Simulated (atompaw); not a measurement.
lawrencium (Lr) PAW (atompaw): all-electron and pseudo phase curves

| Item | Value |
| --- | --- |
| Element | Lr (Z = 103) |
| Generator | atompaw 4.2.0.5 |
| Type | PAW |
| Functional | PBE |
| Relativity | scalar-relativistic |
| Frozen core | [Xe] 4f14 5d10 |
| Valence charge | 25 |
| Reference configuration | 5f13 6s2 6p6 6d1 7s2 7p1 |
| Partial waves | 6s (bound): rc 1.45 bohr; 7s (bound): rc 1.55 bohr; 6p (bound): rc 2.10 bohr; 7p (bound): rc 2.55 bohr; 6d (bound): rc 2.55 bohr; 6d channel at 0.45 Ry: rc 2.55 bohr; 5f (bound): rc 1.50 bohr; 5f channel at -1.05 Ry: rc 1.50 bohr |
| Local potential | bessel scheme, radius 2.45 bohr |
| Core correction | smooth core density matched at 1.95 bohr |
| Augmentation charge | sinc compensation charge, radius 2.50 bohr; PAW radius 2.55 bohr; waves and projectors: custom polynom2 7 10 vanderbiltortho |

The phase is arctan(r·u′/u) with u = r·R(r), unwrapped; energies in Ry, scanned from -8 to 5 Ry. A pole is an energy at which the radial function vanishes at the test radius. The pseudo phase is shifted by a multiple of π to meet the all-electron one at the reference energy, and phase errors are pseudo minus all-electron; the curves can meet again beyond the range given. Levels narrower than the energy grid can be missing from the lists of poles.

```json
{"channel": "s", "radius (bohr)": "2.57", "reference energy (Ry)": "-0.53", "poles, all-electron": "-5.69, 2.74", "poles, pseudo": "-5.69, 2.65", "unbroken range about the reference energy with phases within 0.05 rad": "below 5.0", "phase error 1 Ry above the reference energy (rad)": "-0.002"}
{"channel": "p", "radius (bohr)": "2.57", "reference energy (Ry)": "-0.15", "poles, all-electron": "-2.36", "poles, pseudo": "-2.36, 4.86", "unbroken range about the reference energy with phases within 0.05 rad": "below 1.4", "phase error 1 Ry above the reference energy (rad)": "-0.007"}
{"channel": "d", "radius (bohr)": "2.57", "reference energy (Ry)": "-0.31", "poles, all-electron": "0.93", "poles, pseudo": "0.93", "unbroken range about the reference energy with phases within 0.05 rad": "below 3.8", "phase error 1 Ry above the reference energy (rad)": "+0.000"}
{"channel": "f", "radius (bohr)": "2.57", "reference energy (Ry)": "-1.44", "poles, all-electron": "-1.39, 4.72", "poles, pseudo": "-1.39", "unbroken range about the reference energy with phases within 0.05 rad": "below 1.4", "phase error 1 Ry above the reference energy (rad)": "+0.000"}
```

Phases in the s channel:

```tsv
E (Ry)	all-electron	pseudo
-8.00	1.415	1.415
-7.76	1.412	1.412
-7.52	1.408	1.408
-7.28	1.403	1.403
-7.04	1.398	1.398
-6.80	1.392	1.392
-6.56	1.384	1.384
-6.32	1.371	1.371
-6.08	1.345	1.345
-5.84	1.148	1.148
-5.60	-1.673	-1.673
-5.36	-1.726	-1.726
-5.12	-1.744	-1.744
-4.88	-1.756	-1.757
-4.64	-1.767	-1.767
-4.40	-1.777	-1.777
-4.16	-1.787	-1.787
-3.92	-1.797	-1.798
-3.68	-1.809	-1.809
-3.44	-1.822	-1.822
-3.20	-1.836	-1.837
-2.96	-1.853	-1.853
-2.72	-1.873	-1.873
-2.48	-1.896	-1.897
-2.24	-1.925	-1.925
-2.00	-1.960	-1.961
-1.76	-2.006	-2.007
-1.52	-2.068	-2.068
-1.28	-2.154	-2.155
-1.04	-2.281	-2.282
-0.80	-2.481	-2.482
-0.56	-2.802	-2.802
-0.32	-3.258	-3.259
-0.08	-3.715	-3.716
0.16	-4.037	-4.039
0.40	-4.238	-4.240
0.64	-4.367	-4.369
0.88	-4.454	-4.457
1.12	-4.517	-4.520
1.36	-4.564	-4.567
1.60	-4.601	-4.605
1.84	-4.632	-4.636
2.08	-4.657	-4.662
2.32	-4.679	-4.685
2.56	-4.699	-4.705
2.80	-4.716	-4.724
3.04	-4.733	-4.742
3.28	-4.748	-4.759
3.52	-4.763	-4.776
3.76	-4.777	-4.793
4.00	-4.792	-4.811
4.24	-4.807	-4.830
4.48	-4.822	-4.851
4.72	-4.839	-4.876
4.96	-4.857	-4.905
```

Cost: the atompaw run behind this took 11 s (wall time) on one thread (processor not recorded).
